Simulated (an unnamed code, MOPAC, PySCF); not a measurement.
Species: LiCl (charge 0, singlet). SMILES: [Cl-].[Li+]
Geometry: optimised at B3LYP-D3(BJ)/def2-TZVP (unnamed code).

Wanted: size of the dipole moment, in D. Conventions: 6-31G* and kin with 6d, 5d where marked; 6-311+G** with 5d, 6d on Na to Ar in the unnamed code; no spin-orbit coupling; non-relativistic; PM7 with its own dispersion and hydrogen-bond terms. First-principles rows: single points at B3LYP-D3(BJ) geometries (unnamed code). Semi-empirical rows: dipoles at the shared geometry.

| level | program | size of the dipole moment (D) |
|---|---|---|
| PM7 | MOPAC | 8.42 |
| MNDO | MOPAC | 5.87 |
| PBE/6-311+G** | unnamed code | 6.94 |
| BLYP/6-31G* | unnamed code | 6.67 |
| BP86/6-31G* (5d) | PySCF | 6.83 |
| B3LYP/STO-3G | unnamed code | 4.95 |
| B3LYP/6-31G* | unnamed code | 6.91 |

No value to compare with is used here. The 7 habitual levels span 4.95 (B3LYP/STO-3G) to 8.42 D (PM7).

The levels are drawn from those run, B3LYP/6-31G* more often than the rest, none by its result; runs whose electronic state is in doubt are left out.
